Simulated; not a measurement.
One start relaxed at several levels (unnamed code in def2-TZVP; correlated levels with the program's default frozen cores; the program runs unrestricted): BeF, multiplicity 2.

```xyz
2

Be    -0.3340    -0.3543    -0.5102
F      0.3340     0.3543     0.5102
```
Charge 0, spin multiplicity 2.

CCSD(T) started from a stationary point reached with PBE0/def2-TZVP. Bonds are judged by distance (1.2 times the sum of covalent radii, 1.32 for bridging hydrogen, 1.5 where pieces are held stiffly; atoms across a flat four-ring of two O, N, S or halogen bridges, and doubly bridged s-block atoms, are not joined).

The multiplicity alone is fixed; the levels may sit in different spatial states.

```tsv
level	first stationary point	lowering from it (kcal/mol)	final structure	point group	Be–F bonds (Å)	lowest mode (cm⁻¹)	rough cost (core-s, shared machine)
PBE	minimum	0.0	same bonds	C∞v	1.382	1195	9
r2SCAN	minimum	0.0	same bonds	C∞v	1.374	1226	10
B3LYP (VWN5)	minimum	0.0	same bonds	C∞v	1.373	1225	10
PBE0	minimum	0.0	same bonds	C∞v	1.370	1235	10
CCSD(T)	minimum	0.0	same bonds	C∞v	___	___	100 (from a pre-relaxed start)
```

Question: Estimate the withheld CCSD(T) entries.

Answer: 
- CCSD(T), Be–F bonds (Å): 1.375
- CCSD(T), lowest mode (cm⁻¹): 1229

No other multiplicity that converged ends lower.
PBE, r2SCAN, B3LYP (VWN5), PBE0: At the end point <S²> = 0.75.
CCSD(T): At the end point <S²> of the reference = 0.75.
CCSD(T): Frozen core orbitals: 1, fewer than the noble-gas cores hold.
